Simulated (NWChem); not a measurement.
```tsv
	SMILES	formula	geometry optimised at
A	F[C]Cl	CClF, singlet	PBE0/def2-SVP
B	[Ge]=[Te]	GeTe, singlet	PBE0/def2-SVP
C	[Cl][GeH]([Cl])[Cl]	GeHCl3	PBE0/def2-SVP
D	[SiH3][SiH]	Si2H4, singlet	PBE0/def2-SVP
```

Q: Rank by lowest singlet excitation energy, lowest first, as NWChem gives it at B3LYP/def2-SVPD, TDA; def2 core potentials past Kr.

A: D (1.99 eV), B (2.84 eV), A (3.56 eV), C (6.01 eV)
